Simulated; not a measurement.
Exchange energies: the exact (Fock) value of the Kohn-Sham orbitals and density-functional approximations, in hartree. Species: Ac3+ [Rn]; Ce4+ [Xe]; Sr [Kr] 5s2; Fr54+ [Ar] 3d10 4s2 4p3. Method: non-relativistic Kohn-Sham, exchange-only B88, spin-polarised, spherical densities, point nucleus; computed with a radial shooting solver on a logarithmic mesh with Libxc functionals. Every spin shell is full or empty, so the densities are truly spherical. Functionals are evaluated on that one density, not self-consistently.

| functional | Ac3+ | Ce4+ | Sr | Fr54+ |
|---|---|---|---|---|
| exact | -407.900 | -198.553 | -101.849 | -279.224 |
| LDA | -392.90 | -189.43 | -96.326 | -265.51 |
| RPBE | -406.78 | -198.06 | -101.68 | -278.61 |
| PW91 | -407.89 | -198.55 | -101.87 | -279.10 |
| OPTX | -415.91 | -201.29 | -102.79 | -283.02 |
| SOGGA | -400.65 | -194.24 | -99.307 | -272.81 |
| TPSS | -405.88 | -197.88 | -101.71 | -278.18 |
| SCAN | -407.91 | -198.81 | -102.09 | -279.45 |
| Tao-Mo | -404.34 | -196.91 | -101.15 | -276.77 |
| TASK | -400.65 | -194.24 | -99.363 | -273.14 |

Cost: 4 timed runs behind this needed 0.15 to 0.3 s of wall time each, on one thread (processor not recorded).
